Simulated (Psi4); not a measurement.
CH3OS, charge -1, singlet, geometry from GFN2-xTB (a state made from the parent by changing its charge) (a gas-phase anion, which may not be bound at this level); HF/cc-pVDZ (Psi4).

Psi4 was given this input:
```
memory 2 GB

molecule {
-1 1
  C    -1.42861243    0.33096091    0.08648613
  S     0.21770956   -0.49266855   -0.16966695
  O     1.29026611    0.55739148    0.22489772
  H    -1.54065635    0.62062658    1.13092353
  H    -2.18846385   -0.39716180   -0.18745496
  H    -1.50468712    1.21433476   -0.54689589
}

set basis cc-pvdz
set basis_guess sto-3g

energy('scf')
print_variables()
```

The log (banner, timings and long lists left out):

```
  //>>>>>>>>>>>>>>>>>>>>>>>>>>>>>>>>>>>//
  //      Guess SCF, STO-3G Basis      //
  //<<<<<<<<<<<<<<<<<<<<<<<<<<<<<<<<<<<//

   => Loading Basis Set <=

    Name: STO-3G
    Role: ORBITAL
    Keyword: BASIS

         ---------------------------------------------------------
                           SCF Castup computation
         ---------------------------------------------------------
                                   SCF
               by Justin Turney, Rob Parrish, Andy Simmonett
                          and Daniel G. A. Smith
                              RHF Reference
         ---------------------------------------------------------

  ==> Geometry <==

    Molecular point group: c1
    Full point group: C1

    Geometry (in Angstrom), charge = -1, multiplicity = 1:

       Center              X                  Y                   Z               Mass
    ------------   -----------------  -----------------  -----------------  -----------------
         C           -1.510850447462     0.353434527528     0.092675551895    12.000000000000
         S            0.135471542538    -0.470194932472    -0.163477528105    31.972071174400
         O            1.208028092538     0.579865097528     0.231087141895    15.994914619570
         H           -1.622894367462     0.643100197528     1.137112951895     1.007825032230
         H           -2.270701867462    -0.374688182472    -0.181265538105     1.007825032230
         H           -1.586925137462     1.236808377528    -0.540706468105     1.007825032230

  Running in c1 symmetry.

  Rotational constants: A =      0.86723  B =      0.26608  C =      0.21178 [cm^-1]
  Rotational constants: A =  25999.02505  B =   7976.78735  C =   6348.90797 [MHz]
  Nuclear repulsion =  104.341569764033380

  Charge       = -1
  Multiplicity = 1
  Electrons    = 34
  Nalpha       = 17
  Nbeta        = 17

  ==> Algorithm <==

  SCF Algorithm Type is DF.
  DIIS enabled.
  MOM disabled.
  Fractional occupation disabled.
  Guess Type is SAD.
  Energy threshold   = 1.00e-06
  Density threshold  = 1.00e-06
  Integral threshold = 1.00e-12

  ==> Primary Basis <==

  Basis Set: STO-3G
    Blend: STO-3G
    Number of shells: 14
    Number of basis functions: 22
    Number of Cartesian functions: 22
    Spherical Harmonics?: true
    Max angular momentum: 1

   => Loading Basis Set <=

    Name: (STO-3G AUX)
    Role: JKFIT
    Keyword: DF_BASIS_SCF

  ==> Integral Setup <==

[...]
  @DF-RHF Final Energy:  -505.87069432011975
    Total Energy =                       -505.8706943201197532
[...]

   @DF-RHF iter   0:  -511.31529048770261   -5.11315e+02   1.88483e-02
   @DF-RHF iter   1:  -511.85153354983549   -5.36243e-01   6.58995e-03 ADIIS/DIIS
   @DF-RHF iter   2:  -511.90315104390140   -5.16175e-02   4.34708e-03 ADIIS/DIIS
   @DF-RHF iter   3:  -511.92959060013317   -2.64396e-02   6.72254e-04 ADIIS/DIIS
   @DF-RHF iter   4:  -511.93167037472000   -2.07977e-03   2.83131e-04 ADIIS/DIIS
   @DF-RHF iter   5:  -511.93204535549620   -3.74981e-04   7.26416e-05 DIIS
   @DF-RHF iter   6:  -511.93207843074390   -3.30752e-05   1.85860e-05 DIIS
   @DF-RHF iter   7:  -511.93208008824627   -1.65750e-06   6.60055e-06 DIIS
   @DF-RHF iter   8:  -511.93208032819746   -2.39951e-07   2.15645e-06 DIIS
   @DF-RHF iter   9:  -511.93208035901449   -3.08170e-08   5.92173e-07 DIIS
  Energy and wave function converged.

  ==> Post-Iterations <==

    Orbital Energies [Eh]
    ---------------------

    Doubly Occupied:

[...]
    Virtual:

[...]
    Final Occupation by Irrep:
              A
    DOCC [    17 ]
    NA   [    17 ]
    NB   [    17 ]

  @DF-RHF Final Energy:  -511.93208035901449

   => Energetics <=

    Nuclear Repulsion Energy =            104.3415697640333804
    One-Electron Energy =                -922.6318207899360004
    Two-Electron Energy =                 306.3581706668881566
    Total Energy =                       -511.9320803590144919

Computation Completed

Properties will be evaluated at   0.000000,   0.000000,   0.000000 [a0]

Properties computed using the SCF density matrix

 Multipole Moments:

 ------------------------------------------------------------------------------------
     Multipole            Electronic (a.u.)      Nuclear  (a.u.)        Total (a.u.)
 ------------------------------------------------------------------------------------

 L = 1.  Multiply by 2.5417464519 to convert [e a0] to [Debye]
 Dipole X            :          3.7917429           -5.1284420           -1.3366991
 Dipole Y            :         -1.7980185            1.4014765           -0.3965420
 Dipole Z            :         -0.5549538            0.3859783           -0.1689755
 Magnitude           :                                                    1.4044796

 ------------------------------------------------------------------------------------

  Variable Map:
  ----------------------------------------------------------------------------
[...]
  Array Variable Map:
  ----------------------------------------------------------------------------
[...]
[...]
```
